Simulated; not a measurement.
Reaction (cleavage of the Si–Ge bond): `C[SiH](C)[GeH3]` + `S[SiH2]Cl` → `C[SiH](C)S[SiH2]Cl` + GeH₄

Gas-phase electronic energies from the program, PBE0-D4/def2-TZVP geometries. CCSD(T)/CBS adds triple-zeta CCSD(T) − MP2 to the extrapolated MP2 energy (def2 sets, frozen cores). For Ge outer-core shells are correlated without core-valence functions, which leaves a few kJ/mol of doubt a bond. Scalar relativity is left out up to krypton. One conformer a species, not always the lowest.

`C[SiH](C)[GeH3]`:

```xyz
14

C     1.703    0.575   -0.530
Si    0.167    0.244    0.494
C     0.106   -1.543    1.059
Ge   -1.782    0.763   -0.775
H     1.750    1.620   -0.844
H     2.605    0.355    0.047
H     1.714   -0.048   -1.427
H     0.176    1.136    1.691
H     0.989   -1.789    1.655
H    -0.779   -1.732    1.671
H     0.076   -2.221    0.203
H    -3.071    0.511    0.030
H    -1.859   -0.107   -2.047
H    -1.796    2.236   -1.227
```

`S[SiH2]Cl`:

Cartesian coordinates in Å:
```
S 0.395 -1.606 0.413
Si -0.326 0.261 -0.287
Cl 1.165 1.472 -1.014
H 1.008 -1.081 1.488
H -0.992 1.016 0.795
H -1.249 -0.062 -1.395
```

`C[SiH](C)S[SiH2]Cl`:

Z-matrix (Å, degrees):
```
C
Si 1 1.862
H 1 1.092 2 110.7
H 1 1.094 2 110.2 3 120.1
H 1 1.092 2 110.8 3 -120.1
C 2 1.865 1 111.9 3 -59.9
S 2 2.168 1 109.8 3 65.2
H 2 1.487 1 110.2 3 177.3
H 6 1.094 2 108.9 1 -63.5
H 6 1.092 2 111.8 1 55.4
H 6 1.092 2 111.6 1 177.2
Si 7 2.106 2 102.1 1 -89.2
Cl 12 2.065 7 113.1 2 57.2
H 12 1.479 7 106.8 2 175.6
H 12 1.479 7 112.5 2 -62.2
```

GeH₄:

```xyz
5

Ge    0.000    0.000    0.000
H    -0.231   -0.071    1.515
H     0.464    1.412   -0.381
H    -1.309   -0.323   -0.732
H     1.075   -1.018   -0.402
```

```csv
level,ΔE (kcal/mol)
CCSD/def2-TZVPP,-13.7
HF/CBS(def2),-14.1
```

Problem. What does CCSD(T)/CBS give? (An estimate is asked.)

Solution. The calculation gave: -14.8 kcal/mol. The listed levels differ from it by 1.1, 0.7 kcal/mol.

Largest T1 diagnostic among the species: 0.012.

The D4 term adds −3.4 kcal/mol with B3LYP and −2.0 kcal/mol with PBE0; it sums over pairs of atoms, weighted by their polarisabilities, and B3LYP, whose exchange is more repulsive, gets the larger term. From PBE to PBE0 (25 % exact exchange), in def2-TZVPP and without D4, ΔE moves by −1.0 kcal/mol.

B3LYP here is the variant with VWN-RPA as its local correlation; programs differ in this.

CCSD(T)/CBS has its own doubt, a few kJ/mol and more with outer-core shells, so smaller differences from it don't rank the levels.

Wall-clock times of runs on species here (5 to 15 atoms): PBE0-D4/def2-TZVPP single point (4 runs), 0.7 to 12 s each on 2 threads, plus one NVIDIA H100 GPU for 2 of the runs; CCSD(T)/def2-TZVPP single point (4 runs), 2.8 to 21 s each on 2 threads, plus one NVIDIA H100 GPU for 2 of the runs; PBE0-D4/def2-TZVP relaxation (4 runs), 2.5 to 54 s each on 2 threads, plus one NVIDIA H100 GPU for 2 of the runs; PBE0-D4/def2-TZVP vibrational analysis (2 runs), 17 to 44 s each on 2 threads. The processor was AMD EPYC 7R13 (where recorded). Some hosts and some GPUs were shared with other jobs. The program was a development build.
